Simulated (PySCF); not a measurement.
[OsCp(CO)2(N2)]+ (SMILES N#[N]->[Os+2]1234(<-[C-]#[O+])(<-[C-]#[O+])<-[cH]5[cH]->1[cH]->2[cH-]->3[cH]->45): shieldings with and without spin–orbit coupling

Geometry:
| atom | x (Å) | y (Å) | z (Å) |
| --- | --- | --- | --- |
| Os1 | -0.018 | 0.039 | -0.625 |
| C2 | 0.744 | -1.078 | 1.190 |
| C3 | -0.686 | -1.070 | 1.256 |
| C4 | -1.139 | 0.271 | 1.334 |
| C5 | 0.024 | 1.124 | 1.311 |
| C6 | 1.176 | 0.288 | 1.242 |
| H7 | 1.385 | -1.959 | 1.171 |
| H8 | -1.327 | -1.952 | 1.230 |
| H9 | -2.176 | 0.596 | 1.424 |
| H10 | 0.028 | 2.211 | 1.396 |
| H11 | 2.210 | 0.634 | 1.235 |
| C12 | 1.543 | 0.233 | -1.731 |
| O13 | 2.508 | 0.372 | -2.312 |
| C14 | -0.903 | 1.454 | -1.585 |
| O15 | -1.427 | 2.332 | -2.076 |
| N16 | -0.772 | -1.351 | -1.881 |
| N17 | -1.200 | -2.143 | -2.520 |

Total charge +1.

Calculated values (PySCF 2.14 with density-fitted X2C routines): GIAO shieldings, PBE0/pcSseg-1 (x2c-TZVPall-2c with s functions decontracted on Os), no solvent, finite nuclei, structure from PBE0-D3(BJ)/def2-SVP.

Equivalent atoms are averaged.

Isotropic shieldings, spin-free X2C:
```csv
atoms,σ (ppm)
Os1,3011
O13/O15,-94.0
N16,-45.6
N17,-144.5
C2/C3/C4/C5/C6,92.4
C12/C14,-24.4
H7/H8/H9/H10/H11,25.64
```

Q: Give the shieldings of the two-component calculation and the changes.

A: 
| atoms | place against the nearest atom past Zn | spin change | σ, full (ppm) |
| --- | --- | --- | --- |
| Os1 | itself | +4015 | 7026 |
| O13/O15 | 2 bonds away | -0.7 | -94.7 |
| N16 | bonded | +58.1 | 12.4 |
| N17 | 2 bonds away | +1.8 | -142.7 |
| C2/C3/C4/C5/C6 | bonded | +1.6 | 94.0 |
| C12/C14 | bonded | +31.6 | 7.2 |
| H7/H8/H9/H10/H11 | 2 bonds away | -0.45 | 25.19 |

Spin change: spin–orbit X2C less spin-free X2C; at a heavy nucleus it also holds the spin-dependent field terms, which shield all compounds of the element alike (a few ppm at F already). Among H and C the largest spin change is at C12/C14 (bonded): shielded by 31.6 ppm, so its chemical shift falls against a spin-free estimate.

Q: How much does spin–orbit coupling lower the total energy, and what happens to the HOMO–LUMO gap?

A: With screened-nuclear spin–orbit coupling the energy falls by 389.8 eV, nearly all of it in the cores of the heavy atoms; the gap goes from 6.41 to 6.27 eV.

Of two timed runs behind this (inputs of 17 atoms), the shorter took 5.2 min of wall time and the longer 21 min, on one thread of Arm Neoverse V1. The hosts were shared, so the times are rough.
